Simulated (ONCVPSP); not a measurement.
## Pseudopotential generation for Dy: ONCV, LDA (Perdew-Wang 92), scalar-relativistic.

```
Element                 : dysprosium (Dy)
Generator               : ONCVPSP 4.0.1
Type                    : optimised norm-conserving Vanderbilt (ONCV)
Functional              : LDA (Perdew-Wang 92)
Relativity              : scalar-relativistic
Frozen core             : [Kr] 4d10 5s2
Valence charge          : 18
Reference configuration : 4f10 5p6 5d0.5 6s1.5
Partial waves           : 6s: rc 3.20 bohr, ncon 5, nbas 8, qcut 2.5 1/bohr, 2 projectors, debl 0.9 Ha; 5p: rc 2.20 bohr, ncon 4, nbas 7, qcut 6.7 1/bohr, 2 projectors, debl 2.5 Ha; 5d: rc 3.95 bohr, ncon 3, nbas 8, qcut 3.8 1/bohr, 2 projectors, debl 2.1 Ha; 4f: rc 1.10 bohr, ncon 3, nbas 8, qcut 18.5 1/bohr, 2 projectors, debl 2.2 Ha
Local potential         : polynomial inside 0.70 bohr (lpopt 5, dvloc0 -1 Ha)
Core correction         : Teter function, fcfact 2.5, rcfact 1.55
```

All-electron outer shells of the reference configuration (LDA (PZ), scalar-relativistic, ld1.x):

```csv
shell,level (eV),outermost node (bohr),outermost maximum (bohr)
5s,-48.56,0.63,1.16
5p,-25.01,0.67,1.33
6s,-3.77,1.58,3.44
4f,-2.87,–,0.54
5d,-1.12,0.76,2.17
```

Problem. Does this generation succeed?

Solution. No. ONCVPSP 4.0.1 stopped with "sratom123: lschfb convergence ERROR n,l,iter= 4 3 4": the all-electron bound-state solver failed for one shell.

Run time: the ONCVPSP run behind this lasted 0.06 s of wall time on one thread (processor not recorded).
